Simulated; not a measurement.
Values are calculated unless marked as measured or tabulated.
All-electron atom: Am2+ in [Rn] 5f7 (the NIST ground configuration). Code: a radial shooting solver on a logarithmic mesh with Libxc functionals. Model: scalar-relativistic Kohn-Sham, SCAN, spin-polarised, spherical densities, finite nucleus; open shells are filled with parallel spins first (spin-orbit coupling, left out, can overturn this in heavy ions); meta-GGA in the generalised Kohn-Sham scheme; Fermi nuclear charge, rms radius 5.9048 fm.

Local quantities along the radius. ELF = 1/(1 + alpha^2) is the electron localisation function; alpha = (tau - tau_W)/tau_unif compares the Pauli kinetic energy density with that of the uniform gas (summed over spins). tau is taken from the large components.

```
   r/bohr * ELF (the largest magnitude, 1, reaches the edge; | marks zero)
0.0007247 |                                                      *
0.0008504 |                                                      *
 0.000998 |                                                      *
 0.001162 |                                                      *
 0.001363 |                                                      *
   0.0016 |                                                      *
 0.001863 |                                                      *
 0.002186 |                                                      *
 0.002565 |                                                      *
 0.002986 |                                                      *
 0.003504 |                                                      *
 0.004079 |                                                      *
 0.004787 |                                                      *
 0.005618 |                                                     *
  0.00654 |                                                    *
 0.007675 |                                                   *
 0.009007 |                                                *
  0.01049 |                                          *
   0.0123 |                                 *
  0.01444 |                        *
  0.01681 |                  *
  0.01973 |                  *
  0.02315 |                      *
  0.02695 |                             *
  0.03163 |                                    *
  0.03711 |                                        *
  0.04321 |                                       *
   0.0507 |                                 *
   0.0595 |                        *
  0.06927 |                  *
  0.08129 |                     *
  0.09463 |                             *
    0.111 |                                     *
   0.1303 |                                     *
   0.1517 |                             *
    0.178 |                  *
   0.2089 |                  *
   0.2432 |                             *
   0.2854 |                                      *
   0.3349 |                                     *
   0.3899 |                            *
   0.4576 |                 *
    0.537 |                  *
   0.6251 |                             *
   0.7336 |                                   *
   0.8609 |                              *
    1.002 |                        *
    1.176 |                      *
     1.38 |                          *
    1.607 |                               *
    1.886 |                              *
    2.195 |                         *
    2.576 |              *
    3.023 |    *
    3.519 |*
     4.13 *
    4.846 *
    5.642 *
    6.621 *
```

On this mesh the ELF has minima near r = 0.020, 0.069, 0.18, 0.46, 1.2 bohr, which separate the shells, and maxima near 0.037 (0.74), 0.13 (0.69), 0.29 (0.70), 0.73 (0.65), 1.6 (0.58).

Time and hardware: the run behind this took 0.37 s of wall time on one thread of Arm Neoverse V2. The host was shared with other jobs.
